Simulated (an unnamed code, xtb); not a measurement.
System: NO (charge +1, singlet). SMILES: N#[O+]

Atoms: N1, O2. Bonds: N1-O2.

Optimised bond lengths (Å) and angles (degrees) at several levels: GFN-FF with xtb; GFN2-xTB with xtb; HF/def2-TZVP with the unnamed code; SVWN5/def2-TZVP with the unnamed code; B3LYP-D3(BJ)/def2-TZVP with the unnamed code; PBE0/def2-TZVP with the unnamed code; wB97X-V/def2-TZVP with the unnamed code.

| coordinate | GFN-FF | GFN2-xTB | HF/def2-TZVP | SVWN5/def2-TZVP | B3LYP-D3(BJ)/def2-TZVP | PBE0/def2-TZVP | wB97X-V/def2-TZVP |
|---|---|---|---|---|---|---|---|
| N1-O2 | 1.180 | 1.052 | 1.026 | 1.062 | ___ | 1.054 | 1.056 |

Q: Fill in the missing entries.

A: 
- N1-O2, B3LYP-D3(BJ)/def2-TZVP: 1.056
